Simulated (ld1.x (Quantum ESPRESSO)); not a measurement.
What one change does to a pseudopotential (Po (Z = 84), TM)

```json
{
  "Element": "Po",
  "Generator": "ld1.x (Quantum ESPRESSO) 7.5",
  "Type": "norm-conserving Troullier–Martins (Kleinman–Bylander form)",
  "Functional": "revPBE",
  "Relativity": "scalar-relativistic",
  "Frozen core": "[Xe] 4f14 5d10",
  "Valence charge": "6",
  "Reference configuration": "6s2 6p3 (charge +1)",
  "Partial waves": "6p (bound): rc 2.45 bohr; 6s (bound): rc 1.55 bohr",
  "Local potential": "the s channel",
  "Core correction": "none"
}
```

All-electron outer shells of the reference configuration (revPBE, scalar-relativistic, ld1.x):

| shell | level (eV) | outermost node (bohr) | outermost maximum (bohr) |
| --- | --- | --- | --- |
| 6s | -24.91 | 0.96 | 1.77 |
| 6p | -12.90 | 1.10 | 2.24 |

Change: reference 6s2 6p3.5.

Cutoffs: the cutoffs (Ry, on a coarse ladder) from which the occupation-weighted sum of valence levels, in a spherical-Bessel basis at the reference potential, stays within 10 and 1 mRy of its value at 400 Ry; they do not see the model core or the augmentation charge, which bear on the density cutoff. Errors are all-electron minus pseudo energies relative to the spin-unpolarised reference configuration.

Question: What does the change do?

Answer: The potential gets neither clearly harder nor softer (50 Ry and 100 Ry → 50 Ry and 100 Ry); both files keep a bound ghost (d).

| quantity | base | changed |
| --- | --- | --- |
| cutoff, loose | 50 Ry | 50 Ry |
| cutoff, tight | 100 Ry | 100 Ry |
| bound ghosts | d | d |
| largest error over its own tests, meV | +77 | -85 |
| s: phases at 2.65 bohr within 0.05 rad from the reference energy up to (Ry; the scan ends near 5) | 0.9 | 1.2 |
| p: phases at 2.65 bohr within 0.05 rad from the reference energy up to (Ry; the scan ends near 5) | 2.6 | 2.9 |

 A true bound ghost makes a file unfit for plane-wave use even where its test errors are small: the radial tests pick states by their node count and pass the ghost by.

The phases are scanned on a grid, which can step over a narrow ghost, so a range of agreement may be shorter than given.

Cost: of two timed runs behind this, the shorter took 2 s of wall time and the longer 2.9 s, on one thread (processor not recorded).
